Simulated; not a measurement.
Reactions of CH6BClOSi (`OB(Cl)C[SiH3]`).

Calculated with an electronic-structure code (gas phase, PBE0-D4/def2-TZVP geometries, no zero-point term in ΔE). CBS: MP2 limit from def2 TZ/QZ plus the TZ coupled-cluster correction, frozen cores. This one scheme is used for every species. For As outer-core shells are correlated without core-valence functions, which leaves a few kJ/mol of doubt a bond. Scalar relativity is left out up to krypton. One conformer a species, not always the lowest.

(1) Order these by ΔE at CCSD(T)/CBS, lowest first. (An estimate is asked.)
A. `OB(Cl)C[SiH3]` + `BCl` → `OB(Cl)Cl` + `BC[SiH3]`
B. `OB(Cl)C[SiH3]` + `O=CCCl` → `OB(Cl)CCl` + `O=CC[SiH3]`
C. `OB(Cl)C[SiH3]` + `BS` → `BSB(O)Cl` + `C[SiH3]`
D. `OB(Cl)C[SiH3]` + `C#C[SiH2]CCl` → `C#C[SiH2]C[SiH3]` + `OB(Cl)CCl`
E. `OB(Cl)C[SiH3]` + `B[AsH2]` → `B[AsH]C[SiH3]` + `OBCl`

Largest T1 diagnostic: 0.015, for `BS`.

Answers

(1) C (-0.18 eV), D (-0.07 eV), B (+0.07 eV), A (+0.23 eV), E (+0.45 eV).

Wall-clock times of runs on species here: PBE0-D4/def2-TZVP vibrational analysis (12 runs), 3.1 s to 3.5 min each. They ran on 2 to 4 threads of various AMD EPYC, Arm Neoverse and Intel Xeon processors (where recorded). Some shared hosts; development build.
